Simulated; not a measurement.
Reactions of CHF2I (`FC(F)I`).

Program: an electronic-structure code. Geometries: PBE0-D4/def2-TZVP. ΔE: electronic, gas phase. CCSD(T)/CBS adds triple-zeta CCSD(T) − MP2 to the extrapolated MP2 energy (def2 sets, frozen cores). This one scheme is used for every species, atoms too. DFT in def2-TZVPP. Open shells (•) are unrestricted, without spin–orbit coupling. Spin–orbit coupling would lower the free atoms: a little for Cl. Elements past krypton have def2 core potentials. Bonds to I are less sure, by a few kJ/mol each and by 10 to 20 or more in all where they break to atoms, as the def2 sets lack core-valence functions. Each species was taken in one conformer, which may not be the lowest.

| reaction | CCSD/CBS(def2) (kJ/mol) | r2SCAN-D4 (kJ/mol) |
| --- | --- | --- |
| `FC(F)I` + Cl• → `F[C](F)I`• + HCl | 0 | -28 |
| `FC(F)I` + `OCF` → `FCOC(F)F` + HI | -34 | -32 |
| `FC(F)I` + `[SiH3]`• → `F[C](F)I`• + SiH₄ | 39 | 30 |
| `FC(F)I` + `FCC(F)(F)F` → `FC(F)C(F)C(F)(F)F` + HI | -21 | -16 |

Give the CCSD(T)/CBS values in the same order. (An estimate is asked.)

Computed: -4, -31, 39, -18 kJ/mol.

Largest T1 diagnostic: 0.015, for `[SiH3]`•.

Wall-clock times of runs on species here: PBE0-D4/def2-TZVP vibrational analysis (10 runs), 1.5 s to 2.3 min each. They ran on 2 to 4 threads of AMD EPYC 7R13 or Arm Neoverse V2 (where recorded), plus one NVIDIA H100 GPU for one of the runs. Some shared hosts and GPUs; development build.
